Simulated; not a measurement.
Results of a calculation; reference values are marked as such.
The terbium ion Tb+, 64 electrons, occupied as [Xe] 4f9 6s1. Level of theory: Dirac Kohn-Sham, PBEsol, spin-unpolarised, spherical densities, finite nucleus; open shells fill j = l - 1/2 first; Fermi nuclear charge, rms radius 5.06 fm (a radial shooting solver on a logarithmic mesh with Libxc functionals).

Spin-orbit splittings of the eigenvalues, e(l+1/2) - e(l-1/2), with zeta = 2 splitting/(2l+1) and mean radii in bohr:

shell,occ.,splitting (eV),zeta (eV),<r> j=l-1/2,<r> j=l+1/2
2p,6,746.1,497.4,0.07591,0.08285
3p,6,154.0,102.7,0.2287,0.2419
3d,10,33.61,13.44,0.2141,0.2182
4p,6,34.33,22.89,0.5529,0.5832
4d,10,6.199,2.480,0.6180,0.6288
4f,9,0.7832,0.2238,0.8946,0.9146
5p,6,4.397,2.931,1.499,1.603

Time and hardware: the run behind this took 0.19 s (wall time) on one thread (processor not recorded).
